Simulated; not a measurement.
## CH7FGeSi: structure from calculated spectroscopic constants

These gas-phase data were calculated for one isomer of CH7FGeSi at PBE0-D3(BJ)/def2-SVP (harmonic, unscaled wavenumbers; equilibrium rotational constants with average atomic masses):

```
rotational constants            : 15.2, 1.112, 1.071 GHz
all wavenumbers above 1500 cm⁻¹ : 3150, 3079, 2255, 2252, 2163, 2161, 2160
```

Candidates:

(1) `[CH3][GeH2][SiH2]F`, a singlet
(2) `F[SiH2][CH2][GeH3]`, a singlet
(3) `C[Si@H](F)[GeH3]`, a singlet

Task: Which structure fits?

Result: Candidate (2). 2 modes lie between 2750 and 3290 cm⁻¹, one for each C–H bond, while (1) has 3, (3) has 3.

The same quantities for all candidates:

```tsv
	rotational constants (GHz)	wavenumbers above 1500 cm⁻¹	E above the lowest, PBE0-D3(BJ)/def2-SVP (kcal/mol)
(1)	6.027, 1.849, 1.573	3186, 3185, 3071, 2240, 2229, 2140, 2132	6.2
(2)	15.2, 1.112, 1.071	3150, 3079, 2255, 2252, 2163, 2161, 2160	6.6
(3)	5.567, 1.74, 1.448	3171, 3164, 3058, 2229, 2159, 2151, 2142	0.0
```

Harmonic stretches to hydrogen usually lie a few per cent above observed fundamentals. Each candidate is one conformer. Programs: an electronic-structure code.

Timing: 6 timed runs behind this (inputs of 11 atoms) took 16 s to 2.4 min of wall time each (median 86 s), on 2 threads of Arm Neoverse V1. Launch command: `dft run input.yaml --threads 2 --pin off --max-ram 4350MiB --events-out events.jsonl --progress --plain --runs-dir runs`. The hosts were shared with other jobs. The program was a development build.
